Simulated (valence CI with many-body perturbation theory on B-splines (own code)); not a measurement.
**Lv XIV: calculated level list**

Level of theory: relativistic CI+MBPT: three valence electrons over a frozen Dirac-Fock core [Rn] 5f14, a basis of 7 s, 7 p, 8 d, 6 f, 4 g, 1 h functions for each j, with the one-electron correlation potential Σ1 (screened to all orders), the two-electron term Σ2, the three-electron term Σ3, Breit, model QED; selected single and double excitations, second order for the rest, scaled by the run's own slope (own B-spline code, finite nucleus).

No measured levels were compared; by estimate terms of the open shell hold to 2 to 4 % of their energy, and close levels can change places. Excitations out of the core, of the other parity, are not computed and may begin above about 47.6 eV (a cautious bound); beyond it only levels of the ground parity were kept, without lifetimes. The start configuration was taken from a lighter ion of the sequence.

Levels 1 to 37 of 37, with energies above the lowest level, (6d3/2^3) J=3/2. "Leading %" is the weight of the configuration and term that name the level; weights of strongly mixed levels are sums over their largest components and can fall short. In the jj column 3d3/2^4 stands for four electrons in 3d with j = 3/2. Lifetimes count E1, E2, E3, M1 and M2 decay at the calculated energies, and are blank where another channel may lead or the interval is too uncertain; long ones can be off by a factor of two.

| No. | Configuration | Term | J | E (cm⁻¹) | Leading % | Second component | g | Lifetime | Leading jj |
| --- | --- | --- | --- | --- | --- | --- | --- | --- | --- |
| 1 | 6d3 | 4F | 3/2 | 0 | 48 | 37 % 6d3 2D | 0.708 |  | 6d3/2^3 (97 %) |
| 2 | 6d3 | 4F | 5/2 | 52961 | 83 | 15 % 6d3 2D | 1.058 | 272 μs | 6d3/2^2 6d5/2 (98 %) |
| 3 | 6d3 | 4P | 3/2 | 59313 | 38 | 31 % 6d3 4F | 1.193 | 341 μs | 6d3/2^2 6d5/2 (98 %) |
| 4 | 6d3 | 2G | 7/2 | 64662 | 48 | 35 % 6d3 4F | 1.054 | 31.3 ms | 6d3/2^2 6d5/2 (96 %) |
| 5 | 6d3 | 4P | 1/2 | 64957 | 57 | 42 % 6d3 2P | 1.818 | 875 μs | 6d3/2^2 6d5/2 (99 %) |
| 6 | 6d3 | 2H | 9/2 | 65595 | 45 | 42 % 6d3 2G | 1.048 |  | 6d3/2^2 6d5/2 (99 %) |
| 7 | 6d3 | 2D | 5/2 | 90055 | 39 | 38 % 6d3 4P | 1.276 | 1.80 ms | 6d3/2^2 6d5/2 (93 %) |
| 8 | 6d3 | 4F | 7/2 | 116620 | 63 | 34 % 6d3 2G | 1.116 | 141 μs | 6d3/2 6d5/2^2 (98 %) |
| 9 | 6d3 | 4F | 9/2 | 122040 | 52 | 41 % 6d3 2H | 1.142 | 246 μs | 6d3/2 6d5/2^2 (97 %) |
| 10 | 6d3 | 4P | 3/2 | 126440 | 41 | 38 % 6d3 2D | 1.135 | 117 μs | 6d3/2 6d5/2^2 (99 %) |
| 11 | 6d3 | 2P | 1/2 | 128340 | 57 | 42 % 6d3 4P | 1.516 | 184 μs | 6d3/2 6d5/2^2 (99 %) |
| 12 | 6d3 | 4P | 5/2 | 131840 | 37 | 36 % 6d3 2D | 1.275 | 228 μs | 6d3/2 6d5/2^2 (93 %) |
| 13 | 6d3 | 2H | 11/2 | 133140 | 100 |  | 1.090 | 580 μs | 6d3/2 6d5/2^2 (100 %) |
| 14 | 6d3 | 2D | 5/2 | 140380 | 47 | 38 % 6d3 2F | 1.104 | 366 μs | 6d3/2 6d5/2^2 (96 %) |
| 15 | 6d3 | 2F | 7/2 | 141860 | 80 | 18 % 6d3 2G | 1.097 | 444 μs | 6d3/2 6d5/2^2 (97 %) |
| 16 | 6d3 | 2D | 3/2 | 162370 | 73 | 20 % 6d3 2P | 0.921 | 197 μs | 6d3/2 6d5/2^2 (91 %) |
| 17 | 6d3 | 2G | 9/2 | 185140 | 51 | 35 % 6d3 4F | 1.162 | 116 μs | 6d5/2^3 (98 %) |
| 18 | 6d3 | 2D | 3/2 | 198800 | 49 | 35 % 6d3 2P | 1.104 | 112 μs | 6d5/2^3 (91 %) |
| 19 | 6d3 | 2D | 5/2 | 211140 | 61 | 21 % 6d3 2F | 1.170 | 84.6 μs | 6d5/2^3 (95 %) |
| 20 | 6d2 7s | 4F | 3/2 | 242640 | 79 | 19 % 6d2 7s 2D | 0.494 | 16.3 μs | 6d3/2^2 7s (98 %) |
| 21 | 6d2 7s | 4F | 5/2 | 249730 | 46 | 27 % 6d2 7s 2F | 1.041 | 9.83 μs | 6d3/2^2 7s (96 %) |
| 22 | 6d2 7s | 4P | 1/2 | 271030 | 61 | 26 % 6d2 7s 2S | 2.239 | 8.85 μs | 6d3/2^2 7s (95 %) |
| 23 | 6d2 7s | 4F | 7/2 | 303600 | 88 | 10 % 6d2 7s 2F | 1.222 | 9.84 μs | 6d3/2 6d5/2 7s (98 %) |
| 24 | 6d2 7s | 4F | 5/2 | 308600 | 50 | 19 % 6d2 7s 2F | 1.114 | 9.53 μs | 6d3/2 6d5/2 7s (97 %) |
| 25 | 6d2 7s | 4P | 3/2 | 315140 | 85 | 9 % 6d2 7s 2D | 1.574 | 9.32 μs | 6d3/2 6d5/2 7s (99 %) |
| 26 | 6d2 7s | 2F | 5/2 | 319550 | 48 | 38 % 6d2 7s 4P | 1.185 | 6.96 μs | 6d3/2 6d5/2 7s (99 %) |
| 27 | 6d2 7s | 2G | 9/2 | 320020 | 60 | 40 % 6d2 7s 4F | 1.199 | 8.74 μs | 6d3/2 6d5/2 7s (95 %) |
| 28 | 6d2 7s | 2P | 3/2 | 327070 | 44 | 33 % 6d2 7s 2D | 1.078 | 7.35 μs | 6d3/2 6d5/2 7s (94 %) |
| 29 | 6d2 7s | 2G | 7/2 | 327470 | 72 | 26 % 6d2 7s 2F | 0.957 | 8.06 μs | 6d3/2 6d5/2 7s (99 %) |
| 30 | 6d2 7s | 2P | 1/2 | 332440 | 73 | 24 % 6d2 7s 4P | 1.167 | 6.54 μs | 6d3/2 6d5/2 7s (96 %) |
| 31 | 6d2 7s | 4F | 9/2 | 372250 | 60 | 40 % 6d2 7s 2G | 1.244 | 7.71 μs | 6d5/2^2 7s (95 %) |
| 32 | 6d2 7s | 2D | 5/2 | 382370 | 51 | 41 % 6d2 7s 4P | 1.343 | 7.00 μs | 6d5/2^2 7s (99 %) |
| 33 | 6d2 7s | 2F | 7/2 | 384840 | 63 | 25 % 6d2 7s 2G | 1.089 |  | 6d5/2^2 7s (98 %) |
| 34 | 6d2 7s | 2P | 3/2 | 392260 | 52 | 37 % 6d2 7s 2D | 1.117 |  | 6d5/2^2 7s (96 %) |
| 35 | 6d2 7s | 2S | 1/2 | 413060 | 72 | 15 % 6d2 7s 4P | 1.930 |  | 6d5/2^2 7s (97 %) |
| 36 | 6d 7s2 | 2D | 3/2 | 514310 | 98 |  | 0.798 |  | 6d3/2 7s^2 (98 %) |
| 37 | 6d 7s2 | 2D | 5/2 | 578770 | 98 |  | 1.199 |  | 6d5/2 7s^2 (98 %) |

The ionisation energy to 6d2 3F_2 of the next ion comes out as 224.39 eV. All 37 levels together are meant to be complete up to 383540 cm⁻¹.

Timing: the calculation behind this took 98 s (wall time) on one thread of Intel Xeon at 2.3 GHz. The host was shared with other jobs, which can slow a run.
